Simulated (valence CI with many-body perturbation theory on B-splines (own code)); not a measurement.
## Md⁸⁷⁺: electric-dipole lines

Method: configuration interaction combined with many-body perturbation theory (CI+MBPT): four valence electrons over a frozen Dirac-Fock core [Ne], a basis of 11 s, 11 p, 10 d, 8 f, 5 g, 2 h functions for each j, with the one-electron correlation potential Σ1, the two-electron term Σ2, the three-electron term Σ3, Breit, model QED; selected CI, second order for the rest, scaled by the run's own slope (own B-spline code, finite nucleus).

The last digits are not significant, and no measured levels were compared; by estimate large intervals hold to a few tenths of a per cent, small ones and those within an open d or f shell to about a per cent. Among the levels kept, up to 630 cm⁻¹ of a level comes from second order outside the variational space, and about a tenth of that is noise between levels of different J, which matters for small intervals.

Lines 201 to 250 of 520 in falling wavelength, among levels below 462.77 Ry, chosen from the strongest by gf and those to the six lowest levels. Wavelengths and rates use the calculated energies. Electric multipoles are in the length gauge, E1 and E2 with the static RPA response of the core. Weak lines are less certain than strong ones. Lines between different terms over intervals too small for the method are left out, as are lines whose strength nearly cancels. The highest levels of a list are the least certain.

Levels are named by their leading jj configuration (3d3/2^4 stands for four electrons in 3d with j = 3/2), which in mixed levels can hold well under half, so a name can repeat and another be missing. Letters in brackets count levels of one name in rising energy.

| λ vac (Å) | Upper | Lower | A (s⁻¹) | S (a.u.) |
| --- | --- | --- | --- | --- |
| 6.354 | (3s 3p1/2 3p3/2 3d3/2) J=3 [a] | (3s^2 3p1/2 3d3/2) J=2 | 5.26e+11 | 4.66e-04 |
| 6.348 | (3s 3p3/2^2 3d5/2) J=4 [a] | (3s^2 3p3/2 3d5/2) J=4 | 8.98e+12 | 1.02e-02 |
| 6.339 | (3s 3p3/2 3d3/2^2) J=3 [a] | (3s 3p1/2 3p3/2 3d3/2) J=2 [d] | 1.78e+13 | 1.57e-02 |
| 6.339 | (3p1/2 3p3/2^2 3d3/2) J=1 [a] | (3s 3p1/2 3p3/2 3d3/2) J=1 [b] | 1.14e+13 | 4.31e-03 |
| 6.336 | (3s 3p3/2^2 3d3/2) J=4 | (3s^2 3p3/2 3d3/2) J=3 | 2.27e+13 | 2.56e-02 |
| 6.332 | (3p1/2 3p3/2^2 3d3/2) J=0 | (3s 3p1/2 3p3/2 3d3/2) J=1 [c] | 3.67e+13 | 4.60e-03 |
| 6.332 | (3p1/2 3p3/2^2 3d3/2) J=3 | (3s 3p1/2 3p3/2 3d3/2) J=2 [c] | 2.89e+12 | 2.53e-03 |
| 6.318 | (3s 3p3/2^2 3d5/2) J=2 [a] | (3s^2 3p3/2 3d5/2) J=1 | 2.94e+12 | 1.83e-03 |
| 6.311 | (3s 3p1/2 3p3/2 3d5/2) J=3 [b] | (3s^2 3p1/2 3d5/2) J=3 | 4.56e+12 | 3.96e-03 |
| 6.311 | (3s 3p3/2^2 3d3/2) J=1 [a] | (3s 3p1/2 3p3/2^2) J=1 [b] | 1.64e+13 | 6.09e-03 |
| 6.307 | (3s 3p1/2 3p3/2^2) J=3 | (3s^2 3p1/2 3p3/2) J=2 | 6.20e+12 | 5.37e-03 |
| 6.305 | (3p1/2 3p3/2^2 3d3/2) J=3 | (3s 3p1/2 3p3/2 3d3/2) J=3 [c] | 3.17e+12 | 2.74e-03 |
| 6.301 | (3p1/2 3p3/2^2 3d3/2) J=4 | (3s 3p1/2 3p3/2 3d3/2) J=3 [c] | 9.66e+12 | 1.07e-02 |
| 6.291 | (3p1/2 3p3/2^2 3d3/2) J=2 [a] | (3s 3p1/2 3p3/2 3d3/2) J=2 [b] | 1.16e+13 | 7.14e-03 |
| 6.290 | (3s 3p1/2 3p3/2 3d3/2) J=2 [a] | (3s 3p1/2^2 3p3/2) J=2 | 4.75e+10 | 2.92e-05 |
| 6.289 | (3s 3p1/2 3p3/2 3d5/2) J=4 [b] | (3s^2 3p1/2 3d5/2) J=3 | 2.99e+12 | 3.30e-03 |
| 6.277 | (3p1/2 3p3/2^2 3d3/2) J=1 [b] | (3s^2 3d3/2^2) J=0 [a] | 1.77e+13 | 6.47e-03 |
| 6.271 | (3s 3p3/2^2 3d3/2) J=1 [c] | (3s^2 3p3/2 3d3/2) J=2 | 1.84e+13 | 6.71e-03 |
| 6.271 | (3s 3p1/2 3p3/2 3d5/2) J=2 [b] | (3s^2 3p1/2 3d5/2) J=3 | 5.92e+12 | 3.60e-03 |
| 6.269 | (3s 3p3/2 3d3/2^2) J=2 [a] | (3s 3p1/2 3p3/2 3d3/2) J=2 [c] | 3.22e+12 | 1.96e-03 |
| 6.267 | (3p1/2^2 3p3/2^2) J=2 | (3s^2 3p1/2 3d3/2) J=2 | 7.98e+11 | 4.84e-04 |
| 6.266 | (3p1/2 3p3/2^2 3d3/2) J=4 | (3s 3p1/2 3p3/2 3d3/2) J=3 [b] | 3.36e+13 | 3.67e-02 |
| 6.264 | (3p1/2 3p3/2^2 3d3/2) J=1 [a] | (3s 3p1/2 3p3/2 3d3/2) J=2 [b] | 8.50e+12 | 3.09e-03 |
| 6.263 | (3s 3p3/2^2 3d5/2) J=2 [a] | (3s^2 3p3/2 3d5/2) J=3 | 9.68e+12 | 5.87e-03 |
| 6.263 | (3p1/2^2 3p3/2 3d5/2) J=4 | (3s 3p1/2^2 3d5/2) J=3 | 6.49e+12 | 7.08e-03 |
| 6.262 | (3s 3p3/2^2 3d3/2) J=1 [c] | (3s^2 3p3/2 3d3/2) J=1 | 4.85e+12 | 1.76e-03 |
| 6.261 | (3s 3p3/2^2 3d3/2) J=2 [a] | (3s 3p1/2 3p3/2^2) J=2 [b] | 1.76e+13 | 1.06e-02 |
| 6.261 | (3s 3p3/2^2 3d3/2) J=1 [c] | (3s^2 3p3/2 3d3/2) J=0 | 1.03e+13 | 3.73e-03 |
| 6.260 | (3s 3p3/2^2 3d5/2) J=3 [b] | (3s^2 3p3/2 3d5/2) J=3 | 2.33e+12 | 1.98e-03 |
| 6.259 | (3s 3p3/2 3d3/2^2) J=3 [b] | (3s 3p1/2 3p3/2 3d3/2) J=2 [d] | 2.95e+13 | 2.50e-02 |
| 6.259 | (3s 3p1/2 3p3/2 3d3/2) J=1 [a] | (3s 3p1/2^2 3p3/2) J=2 | 7.26e+11 | 2.63e-04 |
| 6.258 | (3s 3p3/2^2 3d5/2) J=1 [a] | (3s^2 3p3/2 3d5/2) J=2 | 2.71e+13 | 9.82e-03 |
| 6.257 | (3s 3p3/2 3d3/2^2) J=1 [b] | (3s^2 3d3/2^2) J=2 | 1.40e+13 | 5.07e-03 |
| 6.257 | (3s 3p1/2 3p3/2 3d3/2) J=2 [d] | (3s^2 3p1/2 3d3/2) J=1 | 1.98e+13 | 1.20e-02 |
| 6.256 | (3s 3p3/2^2 3d3/2) J=1 [b] | (3s 3p1/2 3p3/2^2) J=1 [b] | 1.09e+13 | 3.95e-03 |
| 6.256 | (3s 3p3/2 3d3/2^2) J=2 [d] | (3s^2 3d3/2^2) J=2 | 2.02e+13 | 1.22e-02 |
| 6.254 | (3p1/2^2 3p3/2 3d5/2) J=2 | (3s 3p1/2^2 3d5/2) J=2 | 6.75e+12 | 4.08e-03 |
| 6.254 | (3s 3p3/2 3d3/2^2) J=2 [b] | (3s 3p1/2 3p3/2 3d3/2) J=1 [d] | 6.51e+12 | 3.93e-03 |
| 6.252 | (3s 3p3/2^2 3d5/2) J=3 [a] | (3s^2 3p3/2 3d5/2) J=2 | 2.30e+13 | 1.94e-02 |
| 6.248 | (3s 3p3/2 3d3/2^2) J=2 [a] | (3s 3p1/2 3p3/2 3d3/2) J=1 [c] | 2.87e+12 | 1.73e-03 |
| 6.246 | (3p1/2^2 3p3/2^2) J=2 | (3s 3p1/2^2 3p3/2) J=1 | 1.10e+13 | 6.64e-03 |
| 6.244 | (3s 3p3/2^2 3d5/2) J=2 [b] | (3s^2 3p3/2 3d5/2) J=1 | 2.15e+13 | 1.29e-02 |
| 6.240 | (3s 3p3/2 3d3/2^2) J=3 [a] | (3s 3p1/2 3p3/2 3d3/2) J=2 [c] | 2.39e+12 | 2.01e-03 |
| 6.240 | (3s 3p3/2^2 3d5/2) J=4 [b] | (3s^2 3p3/2 3d5/2) J=3 | 2.40e+13 | 2.59e-02 |
| 6.239 | (3p1/2 3p3/2^2 3d3/2) J=1 [b] | (3s 3p1/2 3p3/2 3d3/2) J=2 [d] | 1.48e+13 | 5.30e-03 |
| 6.236 | (3s 3p1/2 3p3/2 3d5/2) J=4 [c] | (3s^2 3p1/2 3d5/2) J=3 | 1.42e+13 | 1.53e-02 |
| 6.236 | (3s 3p3/2^2 3d3/2) J=1 [a] | (3s 3p1/2 3p3/2^2) J=1 [a] | 8.72e+12 | 3.13e-03 |
| 6.235 | (3s 3p1/2 3p3/2 3d3/2) J=1 [d] | (3s^2 3p1/2 3d3/2) J=1 | 6.98e+12 | 2.51e-03 |
| 6.234 | (3s 3p1/2 3p3/2 3d5/2) J=3 [c] | (3s^2 3p1/2 3d5/2) J=2 | 2.34e+13 | 1.96e-02 |
| 6.233 | (3s 3p1/2 3p3/2^2) J=0 | (3s^2 3p1/2 3p3/2) J=1 | 8.82e+12 | 1.05e-03 |

Time and hardware: the calculation behind this took 2.1 min on one thread of Arm Neoverse V1. The host was shared, so the time is rough.
